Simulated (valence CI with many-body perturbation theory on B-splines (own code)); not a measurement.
# Sg24+: electric-dipole lines

Computed by configuration interaction combined with many-body perturbation theory (CI+MBPT): four valence electrons over a frozen Dirac-Fock core [Xe] 4f14 5d10, a basis of 7 s, 7 p, 7 d, 7 f, 4 g, 2 h functions for each j, with the one-electron correlation potential Σ1 (screened to all orders), the two-electron term Σ2, the three-electron term Σ3, Breit, model QED; selected single and double excitations, second order for the rest, scaled by the run's own slope (own B-spline code, finite nucleus).

No measured spectrum was set against this ion. As an estimate, terms of the open shell hold to a few per cent of their energy, and close levels can change places; configurations with another count of f electrons can be misplaced by thousands of cm⁻¹. The start configuration was taken from a lighter ion of the sequence.

Lines 101 to 150 of 536 in falling wavelength, among levels below 40.120 eV, chosen from the strongest by gf and those to the six lowest levels. Wavelengths and rates use the calculated energies, so an error of 2000 cm⁻¹ moves a line at 1255 Å by 2.5 % and its rate by three times that or more. Electric multipoles are in the length gauge, E1 and E2 with the static RPA response of the core. Weak lines are less certain than strong ones. Lines between different terms over intervals too small for the method are left out, as are lines whose strength nearly cancels. Where a level lies close to another of its J and parity, the split of strength between their lines is uncertain. The highest levels of a list are the least certain.

Levels are named by their leading jj configuration (3d3/2^4 stands for four electrons in 3d with j = 3/2), which in mixed levels can hold well under half, so a name can repeat and another be missing. Letters in brackets count levels of one name in rising energy.

```tsv
λ vac (Å)	Upper	Lower	A (s⁻¹)	log gf	Branch %
1255	(5f5/2^2 5f7/2^2) J=3 [f]	(5f5/2 5f7/2^2 6s) J=2 [d]	6.09e+04	-4.00	4.5
1248	(5f5/2^2 5f7/2^2) J=7 [c]	(5f5/2 5f7/2^2 6s) J=8 [b]	3.29e+04	-3.94	1.9
1247	(5f5/2^2 5f7/2^2) J=2 [a]	(5f5/2^2 5f7/2 6s) J=2 [d]	1.09e+05	-3.90	16.1
1247	(5f5/2 5f7/2^3) J=5 [c]	(5f7/2^3 6s) J=4 [a]	2.50e+05	-3.19	7.9
1247	(5f5/2^3 5f7/2) J=4 [c]	(5f5/2^2 5f7/2 6s) J=3 [d]	6.11e+04	-3.89	7.4
1243	(5f5/2^2 5f7/2^2) J=6 [c]	(5f5/2 5f7/2^2 6s) J=5 [b]	1.33e+05	-3.40	26.8
1239	(5f5/2^2 5f7/2 6s) J=1 [c]	(5f5/2^2 6s^2) J=0	6.16e+04	-4.37	8.0
1217	(5f5/2 5f7/2^3) J=5 [b]	(5f7/2^3 6s) J=6	9.79e+04	-3.62	3.6
1216	(5f5/2^2 5f7/2^2) J=5 [a]	(5f5/2^2 5f7/2 6s) J=5 [d]	5.16e+04	-3.90	10.3
1214	(5f5/2 5f7/2^3) J=4 [d]	(5f5/2 5f7/2^2 6s) J=3 [e]	3.52e+05	-3.15	14.7
1213	(5f5/2^2 5f7/2 6s) J=2 [a]	(5f5/2^2 6s^2) J=2	2.00e+04	-4.66	71.7
1207	(5f5/2 5f7/2^3) J=4 [c]	(5f5/2 5f7/2^2 6s) J=4 [g]	2.36e+05	-3.33	12.9
1205	(5f5/2 5f7/2^3) J=6 [c]	(5f7/2^3 6s) J=6	9.63e+04	-3.56	8.0
1202	(5f5/2^4) J=4	(5f5/2^3 6s) J=4	1.27e+04	-4.60	76.7
1198	(5f5/2^2 5f7/2 6s) J=3 [a]	(5f5/2^2 6s^2) J=2	3.10e+04	-4.33	88.6
1178	(5f5/2^2 5f7/2^2) J=2 [g]	(5f7/2^3 6s) J=2 [a]	1.72e+05	-3.75	4.3
1178	(5f5/2^2 5f7/2^2) J=5 [e]	(5f5/2 5f7/2^2 6s) J=5 [c]	1.52e+05	-3.46	6.9
1177	(5f5/2 5f7/2^3) J=1 [a]	(5f5/2 5f7/2^2 6s) J=1 [c]	2.13e+05	-3.88	15.9
1176	(5f5/2^2 5f7/2^2) J=8 [c]	(5f5/2 5f7/2^2 6s) J=9	3.50e+05	-2.91	19.6
1176	(5f5/2^2 5f7/2^2) J=4 [d]	(5f5/2 5f7/2^2 6s) J=4 [c]	1.00e+05	-3.73	5.8
1172	(5f5/2 5f7/2^3) J=4 [d]	(5f5/2 5f7/2^2 6s) J=5 [e]	1.12e+05	-3.68	4.7
1170	(5f5/2^3 5f7/2) J=4 [c]	(5f5/2^2 5f7/2 6s) J=5 [c]	1.14e+05	-3.68	13.8
1168	(5f5/2^2 5f7/2^2) J=5 [e]	(5f5/2 5f7/2^2 6s) J=6 [c]	1.22e+05	-3.56	5.6
1156	(5f5/2^2 5f7/2^2) J=6 [c]	(5f5/2 5f7/2^2 6s) J=6 [b]	5.60e+04	-3.84	11.3
1154	(5f5/2^2 5f7/2^2) J=4 [e]	(5f5/2 5f7/2^2 6s) J=3 [b]	1.02e+05	-3.74	6.5
1152	(5f5/2^2 5f7/2^2) J=4 [c]	(5f5/2 5f7/2^2 6s) J=3 [a]	5.86e+04	-3.98	5.7
1147	(5f5/2 5f7/2^3) J=4 [c]	(5f5/2 5f7/2^2 6s) J=4 [f]	9.78e+04	-3.76	5.4
1147	(5f5/2^2 5f7/2 6s) J=5 [d]	(5f5/2 5f7/2 6s^2) J=5	4.24e+03	-5.04	2.6
1144	(5f5/2^3 5f7/2) J=4 [b]	(5f5/2^2 5f7/2 6s) J=4 [b]	1.22e+05	-3.67	17.6
1143	(5f7/2^3 6s) J=5 [a]	(5f7/2^2 6s^2) J=4	4.10e+05	-3.05	62.2
1143	(5f7/2^3 6s) J=2 [a]	(5f7/2^2 6s^2) J=2	3.90e+05	-3.42	74.1
1140	(5f5/2^2 5f7/2^2) J=6 [e]	(5f5/2 5f7/2^2 6s) J=6 [d]	1.20e+05	-3.52	10.3
1133	(5f5/2 5f7/2^3) J=5 [c]	(5f5/2 5f7/2^2 6s) J=5 [e]	2.04e+05	-3.37	6.4
1132	(5f5/2^2 5f7/2^2) J=8 [a]	(5f5/2^2 5f7/2 6s) J=7 [b]	5.34e+04	-3.76	61.6
1132	(5f5/2^2 5f7/2^2) J=2 [f]	(5f5/2 5f7/2^2 6s) J=2 [d]	1.11e+05	-3.97	2.4
1131	(5f5/2 5f7/2^3) J=4 [c]	(5f5/2 5f7/2^2 6s) J=3 [d]	9.76e+04	-3.77	5.4
1131	(5f5/2^2 5f7/2^2) J=2 [g]	(5f5/2 5f7/2^2 6s) J=3 [e]	1.32e+05	-3.90	3.3
1123	(5f5/2^2 5f7/2^2) J=3 [b]	(5f5/2^2 5f7/2 6s) J=3 [d]	2.42e+05	-3.50	18.2
1122	(5f5/2^2 5f7/2^2) J=5 [f]	(5f5/2 5f7/2^2 6s) J=5 [d]	5.40e+04	-3.95	1.8
1118	(5f5/2^2 5f7/2^2) J=6 [e]	(5f5/2 5f7/2^2 6s) J=5 [d]	3.05e+05	-3.13	26.2
1118	(5f5/2^2 5f7/2^2) J=4 [d]	(5f5/2 5f7/2^2 6s) J=3 [a]	7.18e+04	-3.92	4.1
1116	(5f5/2 5f7/2^3) J=5 [c]	(5f5/2 5f7/2^2 6s) J=4 [g]	6.83e+04	-3.85	2.1
1112	(5f5/2^2 5f7/2^2) J=5 [d]	(5f5/2 5f7/2^2 6s) J=5 [b]	7.52e+04	-3.81	5.3
1104	(5f5/2^2 5f7/2^2) J=5 [a]	(5f5/2^2 5f7/2 6s) J=6 [c]	8.75e+04	-3.76	17.5
1099	(5f5/2^2 5f7/2^2) J=3 [f]	(5f5/2 5f7/2^2 6s) J=2 [c]	8.30e+04	-3.98	6.1
1093	(5f5/2^2 5f7/2^2) J=2 [f]	(5f5/2 5f7/2^2 6s) J=1 [c]	3.64e+05	-3.49	7.8
1089	(5f5/2^2 5f7/2^2) J=2 [f]	(5f5/2 5f7/2^2 6s) J=3 [c]	2.03e+05	-3.74	4.3
1086	(5f5/2 5f7/2^2 6s) J=4 [a]	(5f5/2 5f7/2 6s^2) J=3	8.67e+04	-3.86	66.5
1083	(5f5/2^3 5f7/2) J=6 [b]	(5f5/2^2 5f7/2 6s) J=5 [c]	7.25e+04	-3.78	8.7
1080	(5f5/2^3 5f7/2) J=5 [b]	(5f5/2^2 5f7/2 6s) J=4 [a]	1.05e+05	-3.70	24.1
```

Run time: the run behind this needed 4.5 min of wall time on one thread of Intel Xeon at 2.3 GHz. The host was shared, so the time is rough.
